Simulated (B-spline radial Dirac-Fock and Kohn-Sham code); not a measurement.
Level of theory: Dirac-Fock (average of configuration) total-energy differences with a finite nucleus, the Breit interaction including its frequency dependence, and self-energy and vacuum-polarisation corrections; a radial atomic solver. Free neutral atoms.

Q: Order these X-ray lines by photon energy, lowest first.
A. Cf Lγ5
B. No Lβ6
C. Bk Lγ3
D. Fr Lγ2
E. U Lβ7
F. No Lγ5

A: E (16839.2 eV), D (17631.0 eV), B (19747.3 eV), A (23286.9 eV), C (24012.0 eV), F (26153.0 eV).

Values without a named source are computed, but for edge energies of neutral atoms, which are taken from tables.
